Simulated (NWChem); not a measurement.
```tsv
	SMILES	formula	geometry optimised at
A	[SH][Cd][Br]	CdHSBr	PBE0/def2-SVP
B	[SH][Be][Br]	BeHSBr	PBE0/def2-SVP
C	[NH2][Pb][OH]	PbNH3O, singlet	PBE0/def2-SVP
D	[SH][Sr][Br]	SrHSBr	PBE0/def2-SVP
```

### Question
Rank by vertical ionisation energy (ΔSCF), lowest first, as NWChem gives it at PBE/def2-SVP; def2 core potentials past Kr. Flexible species stand in one conformer each, which need not be the lowest.

### Answer
D (8.25 eV), C (8.50 eV), A (9.20 eV), B (9.82 eV)
